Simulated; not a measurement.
Species: H8N2Si2, SMILES `N[SiH2][SiH2]N` (charge 0, multiplicity 1), formula H₈N₂Si₂.

Q: How many basis functions does frozen-core CCSD(T)/cc-pVTZ // PBE0-D4/def2-TZVP use, how many core orbitals are frozen, and how many electrons are correlated?

A: 240 basis functions and 12 frozen orbitals, which leaves 26 correlated electrons. Core time is of the order of minutes.
